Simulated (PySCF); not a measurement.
B(F)2(OH)(HOMe) (CH₅BF₂O₂), SMILES CO.B(F)(O)F (of its parts, which are bonded in the computed structure), neutral, multiplicity 1.

Geometry: PBE-D3(BJ)/def2-SVP. The structure was generated by enumeration; whether it is a known compound was not checked. One conformer was computed; it need not be the lowest.

Method: TDDFT-PBE/def2-SVPD (PySCF 2.14.0).

Vertical excitations. Isolated molecule, no solvent.

```tsv
state	energy (eV)	λ (nm)	f	main pairs
S1	6.83	181	0.021	HOMO→LUMO 99 %
S2	7.18	173	0.003	HOMO−1→LUMO 99 %
S3	7.56	164	0.007	HOMO−2→LUMO 100 %
S4	7.84	158	0.012	HOMO→LUMO+1 98 %
S5	7.96	156	0.011	HOMO→LUMO+2 97 %
S6	8.13	152	0.003	HOMO−1→LUMO+1 74 %, HOMO−3→LUMO 23 %
S7	8.14	152	0.009	HOMO−3→LUMO 76 %, HOMO−1→LUMO+1 22 %
S8	8.34	149	0.026	HOMO−1→LUMO+2 97 %
S9	8.49	146	0.005	HOMO−4→LUMO 91 %
S10	8.56	145	0.004	HOMO−5→LUMO 97 %
T1	6.69	185	0	HOMO→LUMO 98 %
T2	6.97	178	0	HOMO−1→LUMO 97 %
T3	7.48	166	0	HOMO−2→LUMO 99 %
T4	7.61	163	0	HOMO→LUMO+1 97 %
```
Triplets are in the Tamm–Dancoff approximation, which puts them higher than full response would, so one can lie above its singlet here.
